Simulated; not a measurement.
A geometry optimisation was started from the structure below. Ga2(CH3)2, start arrangement: trans-bent.

```xyz
10

Ga     0.0000     0.0000    -1.2200
Ga     0.0000     0.0000     1.2200
C     -1.7226     0.0000    -2.2100
H     -1.5272     0.0000    -3.2828
H     -2.2951    -0.8929    -1.9465
H     -2.2951     0.8929    -1.9465
C      1.7226     0.0000     2.2100
H      1.5272     0.0000     3.2828
H      2.2951    -0.8929     1.9465
H      2.2951     0.8929     1.9465
```
Charge 0, spin multiplicity 1.

### Question
Does this structure survive relaxation with PBE0-D3(BJ)/def2-TZVP, restricted, and what comes out?

### Answer
After 6 energy evaluations the energy has fallen by 2.15 kcal/mol and the network of the start is kept, and the end is three-dimensional, 9 bonds (2 C with 4 neighbours, 2 Ga with 2 neighbours), SMILES [CH3][Ga][Ga][CH3]. The end point (C2h): minimum.

Final geometry:
Distances (Å): Ga1–Ga2 2.612, Ga1–C3 2.007, Ga2–C7 2.007, C3–H4 1.092, C3–H5 1.095, C3–H6 1.095, C7–H8 1.092, C7–H9 1.095, C7–H10 1.095; angles (°): Ga2–Ga1–C3 122.2, Ga1–Ga2–C7 122.2, Ga1–C3–H4 111.4, Ga1–C3–H5 110.4, Ga1–C3–H6 110.4, H4–C3–H5 108.5, H4–C3–H6 108.5, H5–C3–H6 107.5, Ga2–C7–H8 111.4, Ga2–C7–H9 110.4, Ga2–C7–H10 110.4, H8–C7–H9 108.5, H8–C7–H10 108.5, H9–C7–H10 107.5.

Another start of this set ends 2.82 kcal/mol lower at this level ([CH3][Ga]([CH3])[Ga]; C2). Bonds are judged by distance (1.2 times the sum of covalent radii, 1.32 for bridging hydrogen, 1.5 where pieces are held stiffly; atoms across a flat four-ring of two O, N, S or halogen bridges, and doubly bridged s-block atoms, are not joined).
